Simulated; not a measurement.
Start from `B[SiH](C)C#C` and change one atom or group to get `B[SiH](C)[SiH3]`.

PBE0-D4/def2-TZVP geometries, multiplicity 1.

```
                                      property  `B[SiH](C)C#C`
            LUMO energy (PBE0/def2-TZVPP) / eV           -2.39
         HOMO–LUMO gap (B3LYP/def2-TZVPP) / eV            4.89
           HOMO–LUMO gap (PBE/def2-TZVPP) / eV            3.11
             LUMO energy (PBE/def2-TZVPP) / eV           -3.41
size of the dipole moment (PBE/def2-TZVPP) / D            0.73
           HOMO energy (B3LYP/def2-TZVPP) / eV           -7.49
```

**Question.** Give the same properties after the change, and the shifts. (An estimate is asked.)

**Answer.** Computed: 
```csv
property,`B[SiH](C)[SiH3]`,shift
LUMO energy (PBE0/def2-TZVPP) / eV,-2.35,0.04
HOMO–LUMO gap (B3LYP/def2-TZVPP) / eV,4.89,0.00
HOMO–LUMO gap (PBE/def2-TZVPP) / eV,3.27,0.16
LUMO energy (PBE/def2-TZVPP) / eV,-3.28,0.13
size of the dipole moment (PBE/def2-TZVPP) / D,1.01,0.28
HOMO energy (B3LYP/def2-TZVPP) / eV,-7.43,0.06
```

Dipoles are sizes alone; their direction can turn.

B3LYP here is the variant with VWN-RPA as its local correlation; programs differ in this.

Wall-clock times of runs on species here (12 to 13 atoms): PBE0-D4/def2-TZVPP single point (2 runs), 2.9 to 3.3 s each; PBE0-D4/def2-TZVP relaxation (2 runs), 26 to 62 s each; PBE0-D4/def2-TZVP vibrational analysis, 2.6 min. They ran on 4 threads of Arm Neoverse V1. The hosts were shared, and the program was a development build.
